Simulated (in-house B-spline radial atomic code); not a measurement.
# Ra+: [Rn] 7s1

Method: Dirac-Kohn-Sham LC-wPBE, spherical fractional occupations, Fermi nucleus of rms radius 5.7211 fm. Calculated with an all-electron radial atomic-structure program (B-spline basis).

Z_r = [3n² - l(l+1)]/(2<r>); Z_e = n√(-2ε); the last column is Slater's effective charge. Values are occupation-weighted means over j. An effective charge above Z reflects the relativistic contraction of the inner shells.

| shell | electrons | ε (eV) | <r> (bohr) | Z_r | Z_e | Slater |
| --- | --- | --- | --- | --- | --- | --- |
| 1s | 2 | -103910 | 0.01457 | 102.97 | 87.39 | 87.70 |
| 2s | 2 | -19088 | 0.06046 | 99.23 | 74.91 | 83.85 |
| 2p | 6 | -16342 | 0.05567 | 89.82 | 69.31 | 83.85 |
| 3s | 2 | -4743.2 | 0.1572 | 85.87 | 56.01 | 76.75 |
| 3p | 6 | -3957.6 | 0.1597 | 78.27 | 51.17 | 76.75 |
| 3d | 10 | -3119.2 | 0.1463 | 71.78 | 45.42 | 66.85 |
| 4s | 2 | -1172.6 | 0.3437 | 69.82 | 37.13 | 60.25 |
| 4p | 6 | -911.62 | 0.3667 | 62.73 | 32.74 | 60.25 |
| 4d | 10 | -602.19 | 0.3844 | 54.63 | 26.61 | 48.85 |
| 4f | 14 | -282.98 | 0.3882 | 46.36 | 18.24 | 37.45 |
| 5s | 2 | -253.11 | 0.7331 | 51.15 | 21.57 | 30.35 |
| 5p | 6 | -174.19 | 0.8231 | 44.35 | 17.89 | 30.35 |
| 5d | 10 | -80.231 | 0.9979 | 34.57 | 12.14 | 16.85 |
| 6s | 2 | -46.517 | 1.693 | 31.89 | 11.09 | 10.25 |
| 6p | 6 | -27.154 | 2.065 | 25.67 | 8.48 | 10.25 |
| 7s | 1 | -7.4461 | 4.549 | 16.16 | 5.18 | 3.20 |

The least bound orbital is 7s1/2 at -7.446 eV, and it is also the most diffuse (<r> = 4.549 bohr).

Spin-orbit splittings of the orbital energies (j = l + 1/2 above j = l - 1/2 when positive): 2p 3075 eV, 3p 699.9 eV, 3d 145.1 eV, 4p 178.1 eV, 4d 33.09 eV, 4f 8.23 eV, 5p 38.95 eV, 5d 5.567 eV, 6p 6.048 eV.

For the 1s electron the small component carries 11.5 % of the norm, the zero-frequency Breit interaction raises the level by 437.9 eV, self-energy by 293.3 eV, and vacuum polarisation lowers it by 68.64 eV.

Caution: exact exchange at fractional occupations of open shells leaves self-interaction of up to several eV.

Cost: the calculation behind this took 22 s on one thread (processor not recorded).
